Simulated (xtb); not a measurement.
Relaxation of GaF3 (intended: SMILES [F][Ga]([F])[F]; every atom displaced at random, sigma 0.30 A). Method: GFN2-xTB in xtb.

```bash
xtb start.xyz --gfn 2 --chrg 0 --uhf 0 --ohess vtight --cycles 600 --iterations 500
```

```xyz
4

Ga    -0.201725     0.145686    -0.106736
F      0.629329    -1.158154     1.132962
F     -1.706863    -0.279212    -0.260826
F      1.279260     1.291680    -0.765401
```

Output:

```
   -------------------------------------------------
          |                Calculation Setup                |
           -------------------------------------------------

          program call               : xtb start.xyz --gfn 2 --chrg 0 --uhf 0 --ohess vtight --cycles 600 --iterations 500
          coordinate file            : start.xyz


           -------------------------------------------------
          |                 G F N 2 - x T B                 |
           -------------------------------------------------

        Reference                      10.1021/acs.jctc.8b01176
      * Hamiltonian:
        H0-scaling (s, p, d)           1.850000    2.230000    2.230000
        zeta-weighting                 0.500000
      * Dispersion:
        s8                             2.700000
        a1                             0.520000
        a2                             5.000000
        s9                             5.000000
      * Repulsion:
        kExp                           1.500000    1.000000
        rExp                           1.000000
      * Coulomb:
        alpha                          2.000000
        third order                    shell-resolved
        anisotropic                    true
        a3                             3.000000
        a5                             4.000000
        cn-shift                       1.200000
        cn-exp                         4.000000
        max-rad                        5.000000


          ...................................................
          :                      SETUP                      :
          :.................................................:
          :  # basis functions                  22          :
          :  # atomic orbitals                  21          :
          :  # shells                            9          :
          :  # electrons                        24          :
          :  max. iterations                   500          :
          :  Hamiltonian                  GFN2-xTB          :
          :  restarted?                      false          :
          :  GBSA solvation                  false          :
          :  PC potential                    false          :
          :  electronic temp.          300.0000000     K    :
          :  accuracy                    1.0000000          :
          :  -> integral cutoff          0.2500000E+02      :
          :  -> integral neglect         0.1000000E-07      :
          :  -> SCF convergence          0.1000000E-05 Eh   :
          :  -> wf. convergence          0.1000000E-03 e    :
          :  Broyden damping             0.4000000          :
          :  net charge                          0          :
          :  unpaired electrons                  0          :
          ...................................................

 iter      E             dE          RMSdq      gap      omega  full diag
   1    -15.4902808 -0.154903E+02  0.201E+01    3.30       0.0  T
   2    -15.5141117 -0.238308E-01  0.977E+00    2.07       1.0  T
   3    -15.4919464  0.221653E-01  0.696E+00    3.26       1.0  T
   4    -15.5258504 -0.339040E-01  0.842E-01    2.52       1.0  T
   5    -15.5259377 -0.872706E-04  0.223E-01    2.46       1.0  T
   6    -15.5259471 -0.943799E-05  0.131E-01    2.47       1.0  T
   7    -15.5259483 -0.119152E-05  0.415E-02    2.48       1.2  T
   8    -15.5259492 -0.882632E-06  0.106E-02    2.47       4.7  T
   9    -15.5259492 -0.467838E-07  0.357E-03    2.47      14.0  T
  10    -15.5259492 -0.121662E-07  0.127E-03    2.47      39.3  T
  11    -15.5259492 -0.552212E-08  0.532E-04    2.47      93.9  T
  12    -15.5259492 -0.299556E-09  0.518E-05    2.47     964.5  T

   *** convergence criteria satisfied after 12 iterations ***

         #    Occupation            Energy/Eh            Energy/eV
      -------------------------------------------------------------
         1        2.0000           -0.8949030             -24.3516
       ...           ...                  ...                  ...
         6        2.0000           -0.5855306             -15.9331
         7        2.0000           -0.5639561             -15.3460
         8        2.0000           -0.5453167             -14.8388
         9        2.0000           -0.5445411             -14.8177
        10        2.0000           -0.5356959             -14.5770
        11        2.0000           -0.5324224             -14.4880
        12        2.0000           -0.5289344             -14.3930 (HOMO)
        13                         -0.4380374             -11.9196 (LUMO)
        14                         -0.1837096              -4.9990
        15                         -0.1144127              -3.1133
        16                         -0.0564153              -1.5351
        17                         -0.0054447              -0.1482
       ...                                ...                  ...
[...]
        14                         -0.1686271              -4.5886
        15                         -0.0231729              -0.6306
        16                         -0.0231540              -0.6301
        17                         -0.0192946              -0.5250
        18                         -0.0192639              -0.5242
        19                          0.2416567               6.5758
        20                          0.8843217              24.0636
        21                          0.8843649              24.0648
      -------------------------------------------------------------
                  HL-Gap            0.1443204 Eh            3.9272 eV
             Fermi-level           -0.4815731 Eh          -13.1043 eV

     #   Z          covCN         q      C6AA      α(0)
     1  31 Ga       2.080     0.397   208.784    32.406
     2   9 F        0.693    -0.132    10.572     3.839
     3   9 F        0.693    -0.132    10.573     3.839
     4   9 F        0.693    -0.132    10.572     3.839
Molecule has the following symmetry elements: (C3) 3*(C2) (S3) 4*(sigma)
It seems to be the D3h point group

 Mol. C6AA /au·bohr⁶  :        544.818937
 Mol. C8AA /au·bohr⁸  :      35664.139933
 Mol. α(0) /au        :         43.922673


Wiberg/Mayer (AO) data.
largest (>0.10) Wiberg bond orders for each atom

 ---------------------------------------------------------------------------
     #   Z sym  total        # sym  WBO       # sym  WBO       # sym  WBO
 ---------------------------------------------------------------------------
     1  31 Ga   3.524 --     2 F    1.175     4 F    1.175     3 F    1.175
     2   9 F    1.425 --     1 Ga   1.175     3 F    0.125     4 F    0.125
     3   9 F    1.425 --     1 Ga   1.175     2 F    0.125     4 F    0.125
     4   9 F    1.425 --     1 Ga   1.175     3 F    0.125     2 F    0.125
 ---------------------------------------------------------------------------

Topologies differ in total number of bonds
Writing topology from bond orders to xtbtopo.mol

molecular dipole:
                 x           y           z       tot (Debye)
 q only:        0.000      -0.000       0.000
   full:        0.000      -0.000       0.000       0.001
molecular quadrupole (traceless):
                xx          xy          yy          xz          yz          zz
 q only:       -0.922      -0.426       0.218      -0.501       1.505       0.704
  q+dip:       -1.364      -0.631       0.322      -0.741       2.227       1.042
   full:       -2.693      -1.245       0.635      -1.463       4.397       2.057

           -------------------------------------------------
          |                Geometry Summary                 |
           -------------------------------------------------

      molecular mass/u    :      126.7182755
   center of mass at/Å    :        0.0000234       0.0000005       0.0000164
  moments of inertia/u·Å² :        0.8552278E+02   0.8553020E+02   0.1710530E+03
rotational constants/cm⁻¹ :        0.1971128E+00   0.1970957E+00   0.9855211E-01

 * 3 selected distances

     #   Z          #   Z                                           value/Å
     1  31 Ga       2   9 F                                       1.7323634
     1  31 Ga       3   9 F                                       1.7324579 (max)
     1  31 Ga       4   9 F                                       1.7323544 (min)

 * 1 distinct bonds (by element types)

   Z      Z             #   av. dist./Å        max./Å        min./Å
   9 F   31 Ga          3     1.7323919     1.7324579     1.7323544

           -------------------------------------------------
          |               Frequency Printout                |
           -------------------------------------------------
 projected vibrational frequencies (cm⁻¹)
eigval :       -0.00    -0.00    -0.00    -0.00     0.00     0.00
eigval :      108.74   108.77   143.53   412.12   500.83   500.93
 reduced masses (amu)
   1: 26.11   2: 36.13   3: 29.53   4: 45.36   5: 41.32   6: 19.27   7: 27.01   8: 27.00
   9: 41.81  10: 19.00  11: 33.81  12: 33.81
 IR intensities (km·mol⁻¹)
   1:  0.00   2:  0.00   3:  0.00   4:  0.00   5:  0.00   6:  0.00   7: 23.00   8: 23.00
   9: 41.68  10:  0.00  11: 53.43  12: 53.42
 Raman intensities (Ä⁴*amu⁻¹)
   1:  0.00   2:  0.00   3:  0.00   4:  0.00   5:  0.00   6:  0.00   7:  0.00   8:  0.00
   9:  0.00  10:  0.00  11:  0.00  12:  0.00
 output can be read by thermo (or use thermo option).
 writing <g98.out> molden fake output.
 recommended (thermochemical) frequency scaling factor: 1.0
           -------------------------------------------------
          |             Thermodynamic Functions             |
           -------------------------------------------------

d3h symmetry found (for desy threshold:  0.10E+00) used in thermo

          ...................................................
          :                      SETUP                      :
          :.................................................:
          :  # frequencies                           6      :
          :  # imaginary freq.                       0      :
          :  linear?                             false      :
          :  only rotor calc.                    false      :
          :  symmetry                              d3h      :
          :  rotational number                       6      :
          :  scaling factor                  1.0000000      :
          :  rotor cutoff                   50.0000000 cm⁻¹ :
          :  imag. cutoff                  -20.0000000 cm⁻¹ :
          :.................................................:

    mode    ω/cm⁻¹     T·S(HO)/kcal·mol⁻¹    T·S(FR)/kcal·mol⁻¹   T·S(vib)
   ------------------------------------------------------------------------
       1    108.74    -0.98128 ( 95.72%)    -0.82598 (  4.28%)    -0.97464
       2    108.77    -0.98112 ( 95.73%)    -0.82590 (  4.27%)    -0.97449
       3    143.53    -0.82179 ( 98.55%)    -0.74386 (  1.45%)    -0.82066
   ------------------------------------------------------------------------

   temp. (K)  partition function   enthalpy   heat capacity  entropy
                                   cal/mol     cal/K/mol   cal/K/mol   J/K/mol
 298.15  VIB   16.8                 1779.225      9.640     11.521
         ROT  0.142E+05              888.752      2.981     21.987
         INT  0.239E+06             2667.977     12.621     33.508
         TR   0.138E+28             1481.254      4.968     40.406
         TOT                        4149.2310    17.5888    73.9139   309.2556

       T/K    H(0)-H(T)+PV         H(T)/Eh          T*S/Eh         G(T)/Eh
   ------------------------------------------------------------------------
    298.15    0.661222E-02    0.106558E-01    0.351189E-01   -0.244631E-01
   ------------------------------------------------------------------------

         :::::::::::::::::::::::::::::::::::::::::::::::::::::
         ::                  THERMODYNAMIC                  ::
         :::::::::::::::::::::::::::::::::::::::::::::::::::::
         :: total free energy         -15.564071238190 Eh   ::
         ::.................................................::
         :: total energy              -15.539608156909 Eh   ::
         :: zero point energy           0.004043559580 Eh   ::
         :: G(RRHO) w/o ZPVE           -0.028506640860 Eh   ::
         :: G(RRHO) contrib.           -0.024463081281 Eh   ::
         :::::::::::::::::::::::::::::::::::::::::::::::::::::

optimized geometry written to: xtbopt.xyz


           -------------------------------------------------
          | TOTAL ENERGY              -15.539608156909 Eh   |
          | TOTAL ENTHALPY            -15.528952376791 Eh   |
          | TOTAL FREE ENERGY         -15.564071238190 Eh   |
          | GRADIENT NORM               0.000032629184 Eh/α |
          | HOMO-LUMO GAP               3.927157585104 eV   |
           -------------------------------------------------
```

Outcome: the intended bonds are there; minimum. Bonds are judged by distance (1.2 times the sum of covalent radii, 1.32 for bridging hydrogen, 1.5 where pieces are held stiffly; atoms across a flat four-ring of two O, N, S or halogen bridges, and doubly bridged s-block atoms, are not joined).
